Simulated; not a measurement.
Isomers of C2H3IO, relaxed with PBE0-D4/def2-TZVP; electronic energies, one conformer each and not always the lowest. Functionals use def2-TZVPP; CBS adds triple-zeta CCSD(T) − MP2 to the MP2 limit of def2-TZVPP and def2-QZVPP.

Elements past krypton have def2 core potentials. Outer-core shells of I are correlated without core-valence functions. Spin–orbit coupling is left out.

Order them by energy at frozen-core CCSD(T)/CBS, lowest first. (An estimate is asked.)
A. `O/C=C\I`
B. `CC(=O)I`
C. `IC1CO1`

B (0.0 kJ/mol), A (67.2 kJ/mol), C (148.5 kJ/mol).

How do r2SCAN-D4, B2PLYP, MP2/CBS(def2), B3LYP place them (kJ/mol, against `CC(=O)I`)? (Estimate.)

The calculation gave: 
```csv
isomer,r2SCAN-D4,B2PLYP,MP2/CBS(def2),B3LYP
`O/C=C\I`,85.1,79.7,71.1,80.8
`IC1CO1`,158.4,159.9,149.2,162.2
```

B3LYP here is the variant with VWN-RPA as its local correlation; programs differ in this.

Wall times of runs on species here (7 atoms): PBE0-D4/def2-TZVPP single point (3 runs), 1.7 to 3.4 s each; CCSD(T)/def2-TZVPP single point (3 runs), 68 s to 2.2 min each. They ran on 2 to 4 threads of Arm Neoverse V1. The hosts were shared, and the program was a development build.
